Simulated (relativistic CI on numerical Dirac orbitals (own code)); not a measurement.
Radial Dirac CI calculation of Sg⁵⁺: levels, rates and radial parameters.

Command:

```sh
python run_levels.py task.json out
```

Input:

```
atom Sg  Z=106  charge=5  electrons=101
nucleus A=269  rms_radius_fm=5.9666
hamiltonian dirac-coulomb  breit=on  qed=on  c_scale=1
orbitals kli  potential=per-configuration
slater_scale 0.85
correlation p86
mixing on
configurations
  [Rn] 5f14 6d
  [Rn] 5f14 7s
  [Rn] 5f14 7p
  [Rn] 5f14 6f
  [Rn] 5f14 6g
  [Rn] 5f14 8s
  [Rn] 5f14 7d
  [Xe] 4f14 5d10 5f14 6s2 6p5 6d2
  [Rn] 5f12 6d3
  [Rn] 5f14 8p
  [Rn] 5f13 6d2
  [Rn] 5f13 6d 7s
  [Rn] 5f14 7f
  [Rn] 5f14 9s
  [Rn] 5f14 8d
  [Rn] 5f14 9p
  [Xe] 4f14 5d10 5f14 6s2 6p4 6d3
  [Rn] 5f13 7s2
  [Xe] 4f14 5d10 5f14 6s2 6p5 6d 6f
  [Rn] 5f13 6d 7p
  [Xe] 4f14 5d10 5f14 6s2 6p5 6d 7s
  [Rn] 5f13 7s 7p
  [Xe] 4f14 5d10 5f14 6s2 6p5 6d 6g
  [Xe] 4f14 5d10 5f14 6s2 6p5 7s2
  [Rn] 5f13 6g 7s
  [Rn] 5f13 6d 6f
  [Rn] 5f12 6d2 7p
  [Xe] 4f14 5d10 5f14 6s2 6p5 6d 7p
  [Rn] 5f13 6d 8s
  [Xe] 4f14 5d10 5f13 6s2 6p5 6d2 7s
  [Xe] 4f14 5d10 5f14 6s 6p6 6d2
  [Rn] 5f13 6d 7d
  [Rn] 5f12 6d 7s 7p
  [Xe] 4f14 5d10 5f13 6s2 6p5 6d3
  [Xe] 4f14 5d10 5f13 6s2 6p5 6d 7s2
  [Xe] 4f14 5d10 5f14 6s2 6p4 6d 6f2
  [Rn] 5f13 6f2
  [Rn] 5f13 6d 8p
  [Xe] 4f14 5d10 5f14 6s2 6p5 6f 7p
end
```

Hardware: one thread of Neoverse-V1, on a shared host. Rates were computed among at most 349 levels.

(1) How large is the problem, and how long does it take?

## Answers

(1) 10471 determinants at the lowest M give 10471 levels; 386 SCF iterations in all; about 25 s of CPU and 0.53 GiB at the peak.
